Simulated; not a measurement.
## Nudged elastic band run: C$_{2}$H$_{9}$AlB$_{2}$FN

Input file:

```yaml
crystal:
  periodic: [false, false, false]
  atoms:
    - { symbol: B, position_ang: [-0.058504, -1.602294, -0.959732] }
    - { symbol: C, position_ang: [0.854429, -0.457541, -0.892394] }
    - { symbol: F, position_ang: [2.216893, -0.540459, -0.754336] }
    - { symbol: Al, position_ang: [-0.099637, -0.939275, 1.145582] }
    - { symbol: C, position_ang: [0.40175, 1.043619, -1.157854] }
    - { symbol: B, position_ang: [0.137265, 1.508038, 0.293714] }
    - { symbol: "N", position_ang: [-0.988177, 0.852224, 0.992552] }
    - { symbol: H, position_ang: [0.364543, -2.685575, -0.874036] }
    - { symbol: H, position_ang: [-1.175415, -1.410191, -1.23264] }
    - { symbol: H, position_ang: [1.070655, -0.677553, 2.039501] }
    - { symbol: H, position_ang: [-1.243064, -1.791149, 1.609967] }
    - { symbol: H, position_ang: [1.212125, 1.583558, -1.662023] }
    - { symbol: H, position_ang: [-0.482625, 1.01864, -1.806743] }
    - { symbol: H, position_ang: [0.877488, 2.126554, 0.959922] }
    - { symbol: H, position_ang: [-1.258951, 1.248344, 1.918031] }
    - { symbol: H, position_ang: [-1.851575, 0.700461, 0.424688] }
basis:
  gaussian: { orbitals: STO-3G }
hamiltonian:
  xc: pbe0
  dispersion: d4
neb:
  order_check: false
  images: 7
  f_tol: 0.03
  max_iterations: 33
  final_atoms:
    - { symbol: B, position_ang: [-0.05960743, -1.60174747, -0.95855499] }
    - { symbol: C, position_ang: [0.8550482, -0.45816508, -0.89577009] }
    - { symbol: F, position_ang: [2.21698215, -0.542348, -0.7579569] }
    - { symbol: Al, position_ang: [-0.10005499, -0.94093798, 1.14650568] }
    - { symbol: C, position_ang: [0.40341589, 1.04360466, -1.15725417] }
    - { symbol: B, position_ang: [0.13735981, 1.50835228, 0.2945759] }
    - { symbol: "N", position_ang: [-0.98819559, 0.85126542, 0.9918458] }
    - { symbol: H, position_ang: [-1.17623832, -1.40825732, -1.23105232] }
    - { symbol: H, position_ang: [0.36249421, -2.68541629, -0.87471501] }
    - { symbol: H, position_ang: [1.07167828, -0.67751707, 2.0378496] }
    - { symbol: H, position_ang: [-1.24276783, -1.79084235, 1.61566574] }
    - { symbol: H, position_ang: [1.21374339, 1.58468489, -1.66013928] }
    - { symbol: H, position_ang: [-0.48054129, 1.02016792, -1.80665925] }
    - { symbol: H, position_ang: [0.87513659, 2.12944122, 0.9607689] }
    - { symbol: H, position_ang: [-1.26117005, 1.24659914, 1.91684905] }
    - { symbol: H, position_ang: [-1.85008301, 0.69851701, 0.42224035] }
  initial_path:
    images:
      - { positions_ang: [[-0.058504, -1.602294, -0.959732], [0.854429, -0.457541, -0.892394], [2.216893, -0.540459, -0.754336], [-0.099637, -0.939275, 1.145582], [0.40175, 1.043619, -1.157854], [0.137265, 1.508038, 0.293714], [-0.988177, 0.852224, 0.992552], [0.364543, -2.685575, -0.874036], [-1.175415, -1.410191, -1.23264], [1.070655, -0.677553, 2.039501], [-1.243064, -1.791149, 1.609967], [1.212125, 1.583558, -1.662023], [-0.482625, 1.01864, -1.806743], [0.877488, 2.126554, 0.959922], [-1.258951, 1.248344, 1.918031], [-1.851575, 0.700461, 0.424688]] }
      - { positions_ang: [[0.11134977, -1.65325817, -1.12178905], [0.79924413, -0.5199025, -0.77631964], [2.14588376, -0.5017097, -0.62031036], [-0.07622009, -1.10867373, 1.15922434], [0.26206913, 0.9212846, -1.07375025], [0.10657899, 1.57221895, 0.28372091], [-1.03343227, 1.21693509, 0.99169281], [0.57753221, -2.71312062, -1.03469495], [-0.86773029, -1.42314858, -1.57496859], [1.02040594, -0.97010771, 2.15528104], [-1.33198304, -1.87916118, 1.52171222], [0.96274509, 1.42769142, -1.68887552], [-0.6846856, 0.8496364, -1.58319129], [0.92443824, 2.14753711, 0.83940113], [-1.15679667, 1.69345595, 1.85019623], [-1.78219931, 0.91772365, 0.71686997]] }
      - { positions_ang: [[0.28120355, -1.70422233, -1.28384611], [0.74405926, -0.582264, -0.66024528], [2.07487452, -0.46296041, -0.48628472], [-0.05280319, -1.27807245, 1.17286667], [0.12238825, 0.7989502, -0.9896465], [0.07589297, 1.63639989, 0.27372782], [-1.07868753, 1.58164619, 0.99083362], [0.79052143, -2.74066625, -1.1953539], [-0.56004558, -1.43610615, -1.91729717], [0.97015688, -1.26266242, 2.27106108], [-1.42090209, -1.96717335, 1.43345745], [0.71336519, 1.27182485, -1.71572803], [-0.88674621, 0.68063279, -1.35963957], [0.97138849, 2.16852022, 0.71888026], [-1.05464233, 2.13856791, 1.78236146], [-1.71282361, 1.13498631, 1.00905193]] }
      - { positions_ang: [[0.45105732, -1.7551865, -1.44590316], [0.68887439, -0.6446255, -0.54417092], [2.00386529, -0.42421111, -0.35225909], [-0.02938628, -1.44747118, 1.18650901], [-0.01729262, 0.6766158, -0.90554275], [0.04520696, 1.70058084, 0.26373473], [-1.1239428, 1.94635728, 0.98997443], [1.00351064, -2.76821187, -1.35601285], [-0.25236088, -1.44906373, -2.25962576], [0.91990782, -1.55521712, 2.38684112], [-1.50982113, -2.05518553, 1.34520267], [0.46398528, 1.11595827, -1.74258055], [-1.08880681, 0.51162919, -1.13608786], [1.01833873, 2.18950333, 0.5983594], [-0.952488, 2.58367986, 1.7145267], [-1.64344792, 1.35224896, 1.3012339]] }
      - { positions_ang: [[0.6209111, -1.80615066, -1.60796022], [0.63368952, -0.706987, -0.42809656], [1.93285605, -0.38546182, -0.21823345], [-0.00596938, -1.6168699, 1.20015134], [-0.15697349, 0.5542814, -0.821439], [0.01452095, 1.76476178, 0.25374164], [-1.16919806, 2.31106838, 0.98911523], [1.21649986, -2.79575749, -1.51667181], [0.05532383, -1.4620213, -2.60195435], [0.86965877, -1.84777183, 2.50262116], [-1.59874017, -2.1431977, 1.25694789], [0.21460538, 0.96009169, -1.76943307], [-1.29086742, 0.34262558, -0.91253614], [1.06528897, 2.21048644, 0.47783853], [-0.85033366, 3.02879182, 1.64669193], [-1.57407223, 1.56951161, 1.59341587]] }
      - { positions_ang: [[0.45078146, -1.75504986, -1.44560891], [0.68902919, -0.64478152, -0.54501494], [2.00388757, -0.42468336, -0.35316431], [-0.02949078, -1.44788692, 1.18673993], [-0.01687615, 0.67661222, -0.90539279], [0.04523066, 1.70065941, 0.2639502], [-1.12394745, 1.94611764, 0.98979788], [0.61831531, -2.44888245, -1.44526694], [0.13211643, -1.76787005, -2.17014451], [0.92016365, -1.55520814, 2.38642827], [-1.50974709, -2.05510886, 1.34662736], [0.46438988, 1.11623999, -1.74210962], [-1.08828588, 0.51201117, -1.13606692], [1.01775088, 2.19022514, 0.59857112], [-0.95304276, 2.58324365, 1.71423121], [-1.64307492, 1.35176296, 1.30062199]] }
      - { positions_ang: [[0.28065183, -1.70394907, -1.28325761], [0.74436886, -0.58257604, -0.66193333], [2.0749191, -0.46390491, -0.48809518], [-0.05301219, -1.27890394, 1.17332851], [0.1232212, 0.79894303, -0.98934658], [0.07594038, 1.63655703, 0.27415877], [-1.07869683, 1.5811669, 0.99048052], [0.02013077, -2.10200741, -1.37386206], [0.20890902, -2.0737188, -1.73833468], [0.97066853, -1.26264445, 2.27023538], [-1.420754, -1.96702002, 1.43630682], [0.71417438, 1.27238829, -1.71478617], [-0.88570435, 0.68139675, -1.3595977], [0.97021278, 2.16996383, 0.71930371], [-1.05575186, 2.13769548, 1.78177049], [-1.71207762, 1.13401431, 1.00782811]] }
      - { positions_ang: [[0.1105222, -1.65284827, -1.1209063], [0.79970853, -0.52037056, -0.77885171], [2.14595062, -0.50312645, -0.62302604], [-0.07653359, -1.10992096, 1.15991709], [0.26331854, 0.92127385, -1.07330037], [0.10665009, 1.57245466, 0.28436734], [-1.03344621, 1.21621616, 0.99116316], [-0.57805377, -1.75513236, -1.30245719], [0.28570161, -2.37956754, -1.30652485], [1.02117341, -0.97008076, 2.15404249], [-1.33176092, -1.87893118, 1.52598628], [0.96395889, 1.42853659, -1.68746273], [-0.68312282, 0.85078233, -1.58312847], [0.92267469, 2.14970252, 0.8400363], [-1.15846096, 1.69214731, 1.84930977], [-1.78108031, 0.91626566, 0.71503423]] }
      - { positions_ang: [[-0.05960743, -1.60174747, -0.95855499], [0.8550482, -0.45816508, -0.89577009], [2.21698215, -0.542348, -0.7579569], [-0.10005499, -0.94093798, 1.14650568], [0.40341589, 1.04360466, -1.15725417], [0.13735981, 1.50835228, 0.2945759], [-0.98819559, 0.85126542, 0.9918458], [-1.17623832, -1.40825732, -1.23105232], [0.36249421, -2.68541629, -0.87471501], [1.07167828, -0.67751707, 2.0378496], [-1.24276783, -1.79084235, 1.61566574], [1.21374339, 1.58468489, -1.66013928], [-0.48054129, 1.02016792, -1.80665925], [0.87513659, 2.12944122, 0.9607689], [-1.26117005, 1.24659914, 1.91684905], [-1.85008301, 0.69851701, 0.42224035]] }
```

Command:

```bash
$ dft run input.yaml --threads 1 --pin off --max-ram 2048MiB --backend cpu --events-out ev --progress --plain --runs-dir out
```

Output, in part (warnings, iteration lines):

```
NEB end point (image 0): max|allowed force component| = 2.069e-2 eV/Å (the criterion of neb.relax_end_points is 1.000e-2)
NEB end point (image 8): max|allowed force component| = 1.359e-2 eV/Å (the criterion of neb.relax_end_points is 1.000e-2)
NEB iter   1: max|band force component| = 1.752e2 eV/Å  barrier→ = 64.6368 eV  barrier← = 64.6368 eV  Δτ_max = 0.2000 Å  (212 SCF iters)
NEB iter   2: max|band force component| = 3.215e1 eV/Å  barrier→ = 19.4610 eV  barrier← = 19.4610 eV  Δτ_max = 0.2000 Å  (202 SCF iters)
NEB iter   3: max|band force component| = 2.295e1 eV/Å  barrier→ = 12.3206 eV  barrier← = 12.3206 eV  Δτ_max = 0.2000 Å  (191 SCF iters)
NEB iter   4: max|band force component| = 1.218e1 eV/Å  barrier→ = 7.2339 eV  barrier← = 7.2339 eV  Δτ_max = 0.2000 Å  (203 SCF iters)
NEB iter   5: max|band force component| = 6.473e0 eV/Å  barrier→ = 4.0146 eV  barrier← = 4.0146 eV  Δτ_max = 0.2000 Å  (189 SCF iters)
NEB iter   6: max|band force component| = 8.957e0 eV/Å  barrier→ = 3.3906 eV  barrier← = 3.3906 eV  Δτ_max = 0.1011 Å  (187 SCF iters)
NEB iter   7: max|band force component| = 3.564e0 eV/Å  barrier→ = 1.9224 eV  barrier← = 1.9224 eV  Δτ_max = 0.2000 Å  (187 SCF iters)
NEB iter   8: max|band force component| = 1.525e0 eV/Å  barrier→ = 1.4461 eV  barrier← = 1.4461 eV  Δτ_max = 0.2000 Å  (195 SCF iters)
NEB iter   9: max|band force component| = 5.689e0 eV/Å  barrier→ = 1.6223 eV  barrier← = 1.6223 eV  Δτ_max = 0.1015 Å  (200 SCF iters)
NEB iter  10: max|band force component| = 1.804e0 eV/Å  barrier→ = 1.1420 eV  barrier← = 1.1420 eV  Δτ_max = 0.2000 Å  (183 SCF iters)
NEB iter  11: max|band force component| = 3.253e0 eV/Å  barrier→ = 1.1557 eV  barrier← = 1.1558 eV  Δτ_max = 0.1008 Å  (194 SCF iters)
NEB iter  12: max|band force component| = 1.029e0 eV/Å  barrier→ = 1.0957 eV  barrier← = 1.0958 eV  Δτ_max = 0.2000 Å  (188 SCF iters)
NEB iter  13: max|band force component| = 2.324e0 eV/Å  barrier→ = 1.1146 eV  barrier← = 1.1146 eV  Δτ_max = 0.1009 Å  (195 SCF iters)
NEB iter  14: max|band force component| = 2.167e0 eV/Å  barrier→ = 0.9768 eV  barrier← = 0.9768 eV  Δτ_max = 0.0503 Å  (191 SCF iters)
NEB iter  15: max|band force component| = 9.439e-1 eV/Å  barrier→ = 0.8520 eV  barrier← = 0.8520 eV  Δτ_max = 0.1008 Å  (182 SCF iters)
NEB iter  16: max|band force component| = 1.317e0 eV/Å  barrier→ = 0.8481 eV  barrier← = 0.8481 eV  Δτ_max = 0.1033 Å  (184 SCF iters)
NEB iter  17: max|band force component| = 1.529e0 eV/Å  barrier→ = 0.8576 eV  barrier← = 0.8576 eV  Δτ_max = 0.0503 Å  (191 SCF iters)
NEB iter  18: max|band force component| = 1.435e0 eV/Å  barrier→ = 0.7421 eV  barrier← = 0.7421 eV  Δτ_max = 0.1005 Å  (187 SCF iters)
NEB iter  19: max|band force component| = 9.579e-1 eV/Å  barrier→ = 0.5669 eV  barrier← = 0.5669 eV  Δτ_max = 0.2000 Å  (185 SCF iters)
NEB iter  20: max|band force component| = 1.807e0 eV/Å  barrier→ = 0.4761 eV  barrier← = 0.4761 eV  Δτ_max = 0.1008 Å  (185 SCF iters)
NEB iter  21: max|band force component| = 8.910e-1 eV/Å  barrier→ = 0.4650 eV  barrier← = 0.4650 eV  Δτ_max = 0.1010 Å  (183 SCF iters)
NEB iter  22: max|band force component| = 1.319e0 eV/Å  barrier→ = 0.5322 eV  barrier← = 0.5322 eV  Δτ_max = 0.0502 Å  (180 SCF iters)
NEB iter  23: max|band force component| = 9.191e-1 eV/Å  barrier→ = 0.5424 eV  barrier← = 0.5424 eV  Δτ_max = 0.0502 Å  (184 SCF iters)
NEB iter  24: max|band force component| = 7.939e-1 eV/Å  barrier→ = 0.5536 eV  barrier← = 0.5536 eV  Δτ_max = 0.1001 Å  (183 SCF iters)
NEB iter  25: max|band force component| = 5.297e-1 eV/Å  barrier→ = 0.5735 eV  barrier← = 0.5735 eV  Δτ_max = 0.0504 Å  (180 SCF iters)
NEB iter  26: max|band force component| = 4.598e-1 eV/Å  barrier→ = 0.5646 eV  barrier← = 0.5646 eV  CI = image 2  Δτ_max = 0.0500 Å  (179 SCF iters)
NEB iter  27: max|band force component| = 4.090e-1 eV/Å  barrier→ = 0.5627 eV  barrier← = 0.5627 eV  CI = image 2  Δτ_max = 0.0498 Å  (184 SCF iters)
NEB iter  28: max|band force component| = 4.133e-1 eV/Å  barrier→ = 0.5234 eV  barrier← = 0.5234 eV  CI = image 2  Δτ_max = 0.1000 Å  (180 SCF iters)
NEB iter  29: max|band force component| = 1.060e0 eV/Å  barrier→ = 0.5084 eV  barrier← = 0.5084 eV  CI = image 2  Δτ_max = 0.1004 Å  (184 SCF iters)
NEB iter  30: max|band force component| = 1.515e0 eV/Å  barrier→ = 0.6054 eV  barrier← = 0.6054 eV  CI = image 2  Δτ_max = 0.1983 Å  (184 SCF iters)
NEB iter  31: max|band force component| = 1.375e0 eV/Å  barrier→ = 0.8027 eV  barrier← = 0.8027 eV  CI = image 2  Δτ_max = 0.2000 Å  (176 SCF iters)
NEB iter  32: max|band force component| = 9.844e-1 eV/Å  barrier→ = 0.9173 eV  barrier← = 0.9173 eV  CI = image 2  Δτ_max = 0.2000 Å  (185 SCF iters)
NEB iter  33: max|band force component| = 1.403e0 eV/Å  barrier→ = 0.8883 eV  barrier← = 0.8883 eV  CI = image 2  Δτ_max = 0.1009 Å  (178 SCF iters)
Error: NEB band did not converge after 33 iterations: max|band force component| = 1.40e0 eV/Å (threshold 3.0e-2); raise `neb.max_iterations` in a new run, which can start from the last band evaluated (`neb.initial_path`, with `crystal.atoms` and `neb.final_atoms` set to its first and last images), …
```

The run ended unconverged. The band didn't meet its force threshold, so its energies are provisional: the largest band force was still 1.40 eV/Å, and over the last iterations the top moved between 0.80 and 0.92 eV. Neighbouring images lie up to 1.8 Å apart, so the band is torn or far too coarse. Inner images lie below an end point, which means an intermediate or an end that isn't the lowest structure nearby. Limits of this set-up: minimal basis.

Final band (atoms are numbered from 1 in the order of the input):

```
image  path coordinate (Å)  energy (kJ/mol)  dihedral H8–B1–C2–Al4 (°)
    0                 0.00              0.0                        -96
    1                 1.50              3.4                        -94
    2                 2.99             85.7                        -90
    3                 4.63            -27.9                         -8
    4                 6.29             55.8                         14
    5                 7.97             10.4                         23
    6                 9.66              5.6                         77
    7                11.40            -31.5                        137
    8                13.18              0.0                         92
```

The run took 15 min on 1 thread of Arm Neoverse V2 (shared host), peak memory 0.13 GiB.
